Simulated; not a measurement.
Computed with an electronic-structure code on PBE0-D4/def2-TZVP structures; ΔE is electronic, products minus reactants. CCSD(T)/CBS is the MP2 limit (def2-TZVPP, def2-QZVPP) plus CCSD(T) − MP2 in def2-TZVPP, frozen cores. This one scheme is used for every species. Functionals use def2-TZVPP. Each species was taken in one conformer, which may not be the lowest.

Consider the substitution at a C–S bond: `CSCCS` + `BO` → `BOCCS` + CH₃SH.

`CSCCS`:

Z-matrix (Å, degrees):
```
C
S 1 1.797
H 1 1.092 2 111.0
H 1 1.090 2 106.6 3 -118.1
H 1 1.091 2 112.1 3 123.4
C 2 1.802 1 100.6 3 -56.3
C 6 1.518 2 115.2 1 -66.5
H 6 1.095 2 108.5 1 57.1
H 6 1.092 2 104.9 1 172.3
S 7 1.808 6 114.0 2 -62.9
H 7 1.093 6 109.2 2 179.5
H 7 1.092 6 110.9 2 61.9
H 10 1.347 7 94.8 6 48.8
```

`BO`:

Z-matrix (Å, degrees):
```
B
O 1 1.348
H 1 1.196 2 116.8
H 1 1.202 2 120.7 3 -180.0
H 2 0.961 1 113.5 3 180.0
```

`BOCCS`:

```xyz
12

B    -0.033   -0.193   -2.228
O     0.163   -0.851   -1.076
C     0.574   -0.190    0.110
C    -0.542   -0.239    1.131
S    -0.049    0.457    2.723
H    -0.395   -0.839   -3.167
H     0.153    0.995   -2.283
H     1.455   -0.705    0.497
H     0.846    0.848   -0.113
H    -1.435    0.265    0.757
H    -0.811   -1.277    1.337
H     0.074    1.730    2.311
```

CH₃SH:

```xyz
6

C    -0.256   -0.089    0.410
S    -0.046    0.198   -1.361
H     0.265   -0.990    0.734
H    -1.325   -0.229    0.570
H     0.074    0.769    0.996
H     1.288    0.341   -1.349
```

(1) Is it downhill or uphill in electronic energy at CCSD(T)/CBS, and by how much? (Best estimate.)

(2) What do these levels give: LDA (SPW92), BHLYP-D4, B2PLYP, MP2/def2-TZVPP, CCSD/def2-TZVPP, HF/def2-QZVPP? (An estimate is asked.)

Largest T1 diagnostic among the species: 0.014.

Results:

(1) The calculation gave: Uphill: ΔE = +41.6 kJ/mol.

(2) Computed: LDA (SPW92) 43.0, BHLYP-D4 33.8, B2PLYP 33.6, MP2/def2-TZVPP 48.1, CCSD/def2-TZVPP 33.1, HF/def2-QZVPP 14.8 kJ/mol.

In def2-TZVPP, CCSD(T) changes the Hartree–Fock value by +21.4 kJ/mol (the triples alone add +3.8 kJ/mol) and MP2 changes it by +32.6 kJ/mol. The D4 term adds +9.9 kJ/mol with B3LYP and +5.3 kJ/mol with PBE0; it sums over pairs of atoms, weighted by their polarisabilities, and B3LYP, whose exchange is more repulsive, gets the larger term. At CCSD(T), def2-SVP lies −13.2 kJ/mol from the extrapolated value and def2-TZVPP −4.7 kJ/mol.

B3LYP here is the variant with VWN-RPA as its local correlation; programs differ in this.

Wall times of runs on species here (5 to 13 atoms): BHLYP-D4/def2-TZVPP single point (4 runs), 0.4 to 3.7 s each on 2 to 4 threads; PBE0-D4/def2-TZVPP single point (4 runs), 0.35 to 2.8 s each on 2 to 4 threads; PBE0-D4/def2-TZVP relaxation (4 runs), 2.7 to 38 s each on 2 to 4 threads; MP2/def2-QZVPP single point (2 runs), 13 to 24 s each on 4 threads; CCSD(T)/def2-TZVPP single point (4 runs), 1.4 s to 2.8 min each on 2 to 4 threads; PBE0-D4/def2-TZVP vibrational analysis (4 runs), 7.5 s to 2.9 min each on 2 to 4 threads. They ran on various AMD EPYC, Arm Neoverse and Intel Xeon processors (where recorded). Some hosts were shared, so the times are rough. The program was a development build.
